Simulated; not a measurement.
Md XXXVI, configuration [Kr] 4d10 4f14 5s2 5p4.

All-electron calculation, scalar-relativistic Kohn-Sham, LDA (Slater exchange, VWN5 correlation), spin-polarised, spherical densities, finite nucleus; open shells are filled with parallel spins first (spin-orbit coupling, left out, can overturn this in heavy ions); Fermi nuclear charge, rms radius 5.89 fm (estimated from 0.836 A^(1/3) + 0.57 fm). Program: a radial shooting solver on a logarithmic mesh with Libxc functionals.

Energy parts (hartree):
| part | energy |
|---|---|
| total | -35018.0019 |
| kinetic | 43134.5191 |
| electron-nucleus | -87609.8975 |
| Hartree | 9954.5817 |
| exchange-correlation | -497.2051 |

Orbitals (lengths in bohr, moments of r in powers of bohr):
orbital  occ.  eigenvalue (hartree)       <r^4>
1s up       1             -5411.200   1.173e-07
1s down     1             -5411.166   1.173e-07
2s up       1             -1083.597  0.00001526
2s down     1             -1083.576  0.00001526
2p up       3             -875.6905  0.00001545
2p down     3             -875.6636  0.00001545
3s up       1             -311.5202   0.0005342
3s down     1             -311.4980   0.0005342
3p up       3             -254.9409   0.0006884
3p down     3             -254.9174   0.0006884
3d up       5             -212.8540   0.0005373
3d down     5             -212.8316   0.0005373
4s up       1             -111.9717     0.01001
4s down     1             -111.9371     0.01000
4p up       3             -93.34218     0.01440
4p down     3             -93.30347     0.01438
4d up       5             -77.18280     0.01705
4d down     5             -77.13991     0.01700
4f up       7             -61.12467     0.01571
4f down     7             -61.08237     0.01562
5s up       1             -53.22959      0.1228
5s down     1             -53.06406      0.1225
5p up       3             -46.34919      0.1770
5p down     1             -46.17036      0.1770

The highest occupied level is 5p down at -1256.4 eV. For comparison, the ionisation energy in NIST's Atomic Spectra Database is 1250 eV (theoretical). In exact Kohn-Sham theory the highest level is minus the ionisation energy, but local and semilocal functionals leave it too shallow, through self-interaction and a potential that decays too fast; potentials with the right tail come closer. Summed over all electrons, <r^2> = 5.600 bohr^2, which gives a Langevin (diamagnetic) susceptibility term of -4.44 x 10^-6 cm^3/mol. Spin moment in Bohr magnetons: 2. The density falls to 0.001 e/bohr^3 at r = 1.28 bohr. The electron density at the nucleus is 1.489e+07 e/bohr^3 (large components only).

Run time: the run behind this took 0.25 s (wall time) on one thread (processor not recorded).
